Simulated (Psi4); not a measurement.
C$_{2}$H$_{3}$O$_{2}$ (SMILES [CH2]OC=O), doublet, geometry from GFN2-xTB, with bond 4-3 at 1.3 times its length.

Psi4 was given this input:
```
memory 2 GB

molecule mol {
0 2
C    -1.387308   -0.350689   -0.274487
O    -0.183461   -0.826116    0.051808
C     0.857811    0.008860    0.193223
O     0.812897    1.559687    0.007818
H    -1.524642    0.704611   -0.424825
H    -2.163407   -1.081616   -0.367619
H     1.746626   -0.577525    0.460726
}

set {
  basis def2-svp
  reference uks
}

energy('b3lyp')
print_variables()
```

Task: Predict the total energy from B3LYP/def2-SVP (Psi4).

Result: -228.1254 Eh

Task: Give the nuclear repulsion energy at the level B3LYP/def2-SVP.

Result: 107.5050 Eh

Task: Give the number of basis functions at the level B3LYP/def2-SVP.

Result: 71

Task: Give the dipole moment at the level B3LYP/def2-SVP.

Result: 3.33 D

Task: Give the <S^2> at the level B3LYP/def2-SVP.

Result: 0.782

These values belong to the state on which the SCF converged, which isn't shown to be the lowest.
